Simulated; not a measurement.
Reactions of `[F][Zr]([F])([F])[Cl]`.

Calculated with an electronic-structure code (gas phase, PBE0-D4/def2-TZVP geometries, no zero-point term in ΔE). CCSD(T)/CBS is the MP2 limit (def2-TZVPP, def2-QZVPP) plus CCSD(T) − MP2 in def2-TZVPP, frozen cores. This one scheme is used for every species. DFT in def2-TZVPP. def2 core potentials past Kr. For Br, Ga, Hf, In, Se, Zr outer-core shells are correlated without core-valence functions, which leaves a few kJ/mol of doubt a bond. Scalar relativity is left out up to krypton. Each species was taken in one conformer, which may not be the lowest. Close contacts that the SMILES don't draw, and that count in the energies: H···Zr 2.61 Å in `C[S][Zr]([F])([F])[Cl]`.

```csv
reaction,PBE-D4 (kcal/mol),CCSD/CBS(def2) (kcal/mol)
`[F][Zr]([F])([F])[Cl]` + `N=C=O` → `O=C=[N][Zr]([F])([F])[F]` + HCl,7.7,5.9
`[F][Zr]([F])([F])[Cl]` + `FB(F)c1ccccc1` → `[F][Zr]([F])([F])[c]1ccccc1` + `FB(F)Cl`,34.4,35.8
`[F][Zr]([F])([F])[Cl]` + `CC[SiH2][SeH]` → `[F][Zr]([F])([Cl])[SeH]` + `CC[SiH2]F`,5.1,1.4
`[F][Zr]([F])([F])[Cl]` + `[F][InH][SH]` → `[F][Zr]([F])([F])[SH]` + `[F][InH][Cl]`,11.7,11.6
`[F][Zr]([F])([F])[Cl]` + `[CH3][GaH][N]=C=O` → `O=C=[N][Zr]([F])([F])[F]` + `[CH3][GaH][Cl]`,-3.2,-2.5
`[F][Zr]([F])([F])[Cl]` + `CS[SiH](F)S` → `C[S][Zr]([F])([F])[Cl]` + `F[SiH](F)S`,4.5,0.5
`[F][Zr]([F])([F])[Cl]` + `[NH2][Hf]([F])([Cl])[Br]` → `[F][Zr]([F])([F])[Br]` + `[NH2][Hf]([F])([Cl])[Cl]`,0.1,0.2
`[F][Zr]([F])([F])[Cl]` + `CC1=CC=C1` → `[CH3][Zr]([F])([F])[F]` + `ClC1=CC=C1`,51.4,54.4
```

(1) Give the CCSD(T)/CBS values in the same order. (Estimate.)

Largest T1 diagnostic: 0.018, for `O=C=[N][Zr]([F])([F])[F]`.

Answers

(1) Computed: 6.2, 35.2, 1.4, 11.6, -2.3, 0.2, 0.2, 53.9 kcal/mol.

Wall-clock times of runs on species here (2 to 15 atoms): PBE-D4/def2-TZVPP single point (24 runs), 0.25 to 7.5 s each on 2 to 4 threads, plus one NVIDIA H100 GPU for 3 of the runs; PBE0-D4/def2-TZVP vibrational analysis (23 runs), 1.5 s to 4.2 min each on 2 to 4 threads, plus one NVIDIA H100 GPU for 4 of the runs. They ran on various AMD EPYC, Arm Neoverse and Intel Xeon processors (where recorded). Some hosts and some GPUs were shared with other jobs. The program was a development build.
